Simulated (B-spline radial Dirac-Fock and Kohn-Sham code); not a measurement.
# X-ray scattering factor of No⁴¹⁺

System: No⁴¹⁺, [Kr] 4d10 4f14 5s1.

Input file task.json (cfg lists n, l and occupation; rrms is the nuclear radius in fm):

```json
{"items": [{
  "Z": 102,
  "q": 41,
  "cfg": [[1, 0, 2], [2, 0, 2], [2, 1, 6], [3, 0, 2], [3, 1, 6], [3, 2, 10], [4, 0, 2], [4, 1, 6], [4, 2, 10], [4, 3, 14], [5, 0, 1]],
  "A": 259,
  "rrms": 5.8989,
  "do": ["scatter"],
  "s": [0.0, 0.05, 0.06, 0.08, 0.09, 0.12, 0.15, 0.18, 0.23, 0.29, 0.36, 0.45, 0.56, 0.7, 0.87, 1.09, 1.36, 1.69, 2.12, 2.64, 3.3, 4.12, 5.15],
  "pz": [0, 0.1, 0.15, 0.21, 0.31, 0.46, 0.67, 0.98, 1.4, 2.1, 3.1, 4.5, 6.5, 9.6, 14.0, 20.0, 30.0, 44.0, 64.0, 94.0, 140.0],
  "hv_scatter": [5000, 17479.3, 20000, 30000, 50000, 100000, 500000, 1000000]
}]}
```

Launch: `python xray_run.py task.json out`

Calculated with a radial atomic solver, using Dirac-Fock densities. f₀ is the Fourier transform of the spherical electron density, S the Waller-Hartree incoherent function, and s = sin θ/λ. The electron scattering factor follows from the Mott-Bethe formula f_e = 0.023934 Å⁻¹·(Z − f₀)/s².

| s (Å⁻¹) | f₀ | S | f_e (Å) |
| --- | --- | --- | --- |
| 0 | 61.000 | 0.000 | – |
| 0.05 | 60.933 | 0.052 | 393.160 |
| 0.06 | 60.903 | 0.075 | 273.224 |
| 0.08 | 60.828 | 0.133 | 153.969 |
| 0.09 | 60.783 | 0.168 | 121.789 |
| 0.12 | 60.615 | 0.298 | 68.785 |
| 0.15 | 60.400 | 0.463 | 44.251 |
| 0.18 | 60.139 | 0.662 | 30.923 |
| 0.23 | 59.604 | 1.066 | 19.182 |
| 0.29 | 58.803 | 1.660 | 12.293 |
| 0.36 | 57.664 | 2.486 | 8.188 |
| 0.45 | 55.911 | 3.717 | 5.447 |
| 0.56 | 53.394 | 5.410 | 3.710 |
| 0.7 | 49.753 | 7.738 | 2.552 |
| 0.87 | 44.962 | 10.658 | 1.804 |
| 1.09 | 38.706 | 14.379 | 1.275 |
| 1.36 | 31.721 | 18.641 | 0.909 |
| 1.69 | 24.966 | 23.239 | 0.646 |
| 2.12 | 19.200 | 28.369 | 0.441 |
| 2.64 | 15.416 | 33.732 | 0.297 |
| 3.3 | 12.728 | 39.311 | 0.196 |
| 4.12 | 10.106 | 44.225 | 0.130 |
| 5.15 | 7.456 | 48.257 | 0.085 |

f₀ starts at the number of electrons, 61, and has fallen to half at s ≈ 1.42 Å⁻¹. The sum of ⟨r²⟩ over the electrons is 3.646 bohr². For an ion f_e diverges as s goes to zero, because of the net charge.
